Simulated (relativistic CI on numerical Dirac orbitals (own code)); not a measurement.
**Fm⁷²⁺: q coefficients and field-shift factors**

Computed by Dirac-Coulomb-Breit CI, separate exchange-only KLI orbitals for each configuration, derivatives by finite differences, unscaled Slater integrals, QED left out (own radial code, finite nucleus).

CI space (outside the closed core [Ne] 3s2): 3p⁶3d¹⁰, 3p⁶3d⁹4s, 3p⁶3d⁹4p, 3p⁶3d⁹4d, 3p⁵3d¹⁰4s, 3p⁶3d⁹4f, 3p⁶3d⁸4s², 3p⁵3d¹⁰4p. Levels of other configurations are missing.

With x = (α/α₀)² − 1 an excitation energy changes as ω = ω₀ + qx; K = 2q/ω₀ is the relative enhancement. Terms are leading LS components, so labels can repeat. The field-shift factor is F = δν/δ⟨r²⟩ for the transition from the lowest level.

Lowest level 3p⁶3d¹⁰ ¹S0.

| Level | ω₀ (cm⁻¹) | q (cm⁻¹) | K | F (GHz/fm²) |
| --- | --- | --- | --- | --- |
| 3p⁶3d⁹4s ³D3 | 25899149 | -8.362e+06 | -0.646 | 35900 |
| 3p⁶3d⁹4s ¹D2 | 25924770 | -8.352e+06 | -0.644 | 35800 |
| 3p⁶3d⁹4p ³P°2 | 27297326 | -7.927e+06 | -0.581 | 6530 |
| 3p⁶3d⁹4p ³F°3 | 27309064 | -7.93e+06 | -0.581 | 6510 |
| 3p⁶3d⁹4s ³D1 | 28153656 | -6.029e+06 | -0.428 | 36200 |
| 3p⁶3d⁹4s ³D2 | 28167609 | -6.028e+06 | -0.428 | 36100 |
| 3p⁶3d⁹4p ³F°2 | 29546938 | -5.605e+06 | -0.379 | 6790 |
| 3p⁶3d⁹4p ³D°1 | 29595279 | -5.584e+06 | -0.377 | 6780 |
| 3p⁶3d⁹4p ³F°4 | 31468548 | -1.666e+06 | -0.106 | 1360 |
| 3p⁶3d⁹4p ¹D°2 | 31484827 | -1.694e+06 | -0.108 | 1630 |
| 3p⁶3d⁹4p ¹P°1 | 31498618 | -1.7e+06 | -0.108 | 1710 |
| 3p⁶3d⁹4p ³D°3 | 31532025 | -1.659e+06 | -0.105 | 1360 |
| 3p⁵3d¹⁰4s ³P°2 | 32899492 | -5.552e+06 | -0.337 | 36000 |

At this charge energies of transitions that change n are usually good to better than 1 %, and those within a shell (Δn = 0) to a few per cent.
